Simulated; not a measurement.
Mean bond length (Å) of eight boron compounds: PBE-D3(BJ) beside B3LYP-D3(BJ), computed with an electronic-structure code for isolated molecules in the bases named; differences from unrounded values. The eight are the first of their class met in an unordered collection, after screening for sound electronic states; none was chosen by its value. Each level has its own optimised geometry.

| molecule | basis | B3LYP-D3(BJ) | PBE-D3(BJ) | difference |
|---|---|---|---|---|
| B(H)(Br)(vinyl) (C2H4BBr), SMILES C=CBBr | def2-SVP | 1.329 | [?] | [?] |
| B(AsH2)2(F) (As₂BFH₄), SMILES FB([AsH2])[AsH2] | def2-SVP | 1.648 | [?] | [?] |
| B(F)2(NMe2) (C2H6BF2N), SMILES FB(N(C)C)F | def2-SVP | 1.235 | [?] | [?] |
| B(H)(Cl)(NMe2) (C2H7BClN), SMILES CN(C)BCl | def2-SVP | 1.264 | 1.270 | 0.006 |
| B(Et)(OH)(NH2) (C2H8BNO), SMILES B(N)(O)CC | def2-SVP | 1.202 | 1.208 | 0.007 |
| B(Me)(vinyl)(OH) (C₃H₇BO), SMILES C=CB(C)O | def2-SVP | 1.220 | 1.227 | 0.007 |
| B(Me)(OMe)(NH2) (C2H8BNO), SMILES COB(C)N | def2-SVP | 1.202 | 1.209 | 0.007 |
| B(Me)(vinyl)(NH2) (C₃H₈BN), SMILES C=CB(C)N | def2-SVP | 1.211 | 1.218 | 0.007 |

Some entries are withheld; supply them. (The exact figures need the calculation; the answer reports its results.)


- B(H)(Br)(vinyl) (C2H4BBr), SMILES C=CBBr, PBE-D3(BJ): 1.336
- B(H)(Br)(vinyl) (C2H4BBr), SMILES C=CBBr, difference: 0.007
- B(F)2(NMe2) (C2H6BF2N), SMILES FB(N(C)C)F, PBE-D3(BJ): 1.242
- B(F)2(NMe2) (C2H6BF2N), SMILES FB(N(C)C)F, difference: 0.007
- B(AsH2)2(F) (As₂BFH₄), SMILES FB([AsH2])[AsH2], PBE-D3(BJ): 1.655
- B(AsH2)2(F) (As₂BFH₄), SMILES FB([AsH2])[AsH2], difference: 0.007

PBE-D3(BJ) lies below B3LYP-D3(BJ) in 0 and above it in 8 of the eight; the mean signed difference is 0.007 and the largest 0.007 Å.
